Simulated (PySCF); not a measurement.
Lowest triplet excitation (TDA) (eV) of eight silicon and germanium compounds: TDDFT-PBE beside TDDFT-ωB97X, computed with PySCF for isolated molecules in the bases named; differences from unrounded values. The eight are the first of their class met in an unordered collection, after screening for sound electronic states; none was chosen by its value. Each molecule has one DFT geometry for both levels.

```tsv
molecule	basis	TDDFT-ωB97X	TDDFT-PBE	difference
C₂H₃Cl₂FSi, SMILES C(Cl)(Cl)=C([SiH3])F	def2-SVPD	3.71	3.62	-0.09
C3H9FSi, SMILES C[Si@H](F)CC	def2-SVPD	7.83	6.69	-1.14
C3H5ClGe, SMILES [CH]([GeH3])=C=CCl	def2-SVPD	4.28	3.73	-0.55
C₂H₁₀OSi₂, SMILES OCC[SiH2][SiH3]	def2-SVPD	6.47	5.57	-0.89
trifluoro(fluorosilyloxy)silane (F₄H₂OSi₂), SMILES F[SiH2]O[Si](F)(F)F	def2-SVPD	8.13	7.01	-1.12
Cl₃H₃OSi₂, SMILES Cl[SiH2]O[SiH](Cl)Cl	def2-SVPD	7.67	6.58	-1.09
Si(Cl)3(vinyl) (C2H3Cl3Si), SMILES Cl[Si](Cl)(C=C)Cl	def2-SVPD	4.23	4.22	-0.01
C₄H₉NSi, SMILES N[SiH2]C1=CCC1	def2-SVPD	4.01	4.01	-0.01
```

TDDFT-PBE lies below TDDFT-ωB97X in 8 and above it in 0 of the eight; the mean signed difference is -0.61 and the largest -1.14 eV.
